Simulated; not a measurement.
Start from `O=C1C[SiH]1[SiH3]` and change one atom or group to get `O=C1C[SiH]1O`.

PBE0-D4/def2-TZVP geometries, multiplicity 1. Each molecule was computed in one conformer, which needn't be the lowest.

| property | `O=C1C[SiH]1[SiH3]` |
| --- | --- |
| HOMO–LUMO gap (PBE/def2-TZVPP) / eV | 2.43 |
| LUMO energy (PBE0/def2-TZVPP) / eV | -1.64 |
| LUMO energy (B3LYP/def2-TZVPP) / eV | -1.83 |
| HOMO–LUMO gap (B3LYP/def2-TZVPP) / eV | 4.31 |
| HOMO–LUMO gap (PBE0/def2-TZVPP) / eV | 4.71 |
| ideal-gas entropy at 298 K and 1 bar (rigid rotor, harmonic PBE0-D4/def2-TZVP) / J/(mol·K) | 367 |

(1) Give the same properties after the change, and the shifts. (Estimate.)

## Answers

(1) Computed: 
| property | `O=C1C[SiH]1O` | shift |
| --- | --- | --- |
| HOMO–LUMO gap (PBE/def2-TZVPP) / eV | 2.49 | 0.06 |
| LUMO energy (PBE0/def2-TZVPP) / eV | -1.50 | 0.14 |
| LUMO energy (B3LYP/def2-TZVPP) / eV | -1.71 | 0.12 |
| HOMO–LUMO gap (B3LYP/def2-TZVPP) / eV | 4.42 | 0.11 |
| HOMO–LUMO gap (PBE0/def2-TZVPP) / eV | 4.83 | 0.12 |
| ideal-gas entropy at 298 K and 1 bar (rigid rotor, harmonic PBE0-D4/def2-TZVP) / J/(mol·K) | 324 | -43 |

The zero-point energy changes by -27.3 kJ/mol with -6 modes. Modes under 60 cm⁻¹, often nearly free rotors, make the harmonic entropy too high.

B3LYP here is the variant with VWN-RPA as its local correlation; programs differ in this.

Positive LUMOs are unbound, so they and the gaps depend on the basis.

Wall-clock times of runs on species here (9 to 11 atoms): PBE0-D4/def2-TZVPP single point (2 runs), 3.8 s each; PBE0-D4/def2-TZVP relaxation (2 runs), 55 to 78 s each; PBE0-D4/def2-TZVP vibrational analysis (2 runs), 2.8 to 2.9 min each. They ran on 2 to 4 threads of Arm Neoverse V1 or Arm Neoverse V2 (where recorded). Some hosts were shared, and the program was a development build.
